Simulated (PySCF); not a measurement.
Positional isomers: norbornane mercapto+boryl. Gas-phase values, no solvent. One relaxed conformer stands for each flexible species; it need not be the lowest. Strings in code marks are SMILES.

Calculation: PBE0-D3(BJ)/def2-TZVP // PBE0-D3(BJ)/def2-SVP in PySCF 2.14.0. All candidates: neutral, multiplicity 1. Excitations are Tamm–Dancoff values on a coarser integration grid. The basis has no diffuse functions, so Rydberg states are missing or too high.

T1 excitation (TDA): 4.59 eV
S1 excitation (TDA): 4.78 eV
HOMO: -6.78 eV

Question: Which member has these values?
A) `B[C@]12CC[C@](S)(CC1)C2`
B) `B[C@@H]1[C@H]2CC[C@]1(S)CC2`
C) `B[C@@H]1C[C@@]2(S)CC[C@@H]1C2`
D) `B[C@@H]1C[C@@H]2CC[C@H]1[C@@H]2S`

Answer: D, `B[C@@H]1C[C@@H]2CC[C@H]1[C@@H]2S`. The others give `B[C@@H]1[C@H]2CC[C@]1(S)CC2`: 4.14 eV, 4.19 eV, -6.63 eV; `B[C@]12CC[C@](S)(CC1)C2`: 4.36 eV, 4.48 eV, -6.65 eV; `B[C@@H]1C[C@@]2(S)CC[C@@H]1C2`: 4.44 eV, 4.50 eV, -6.67 eV
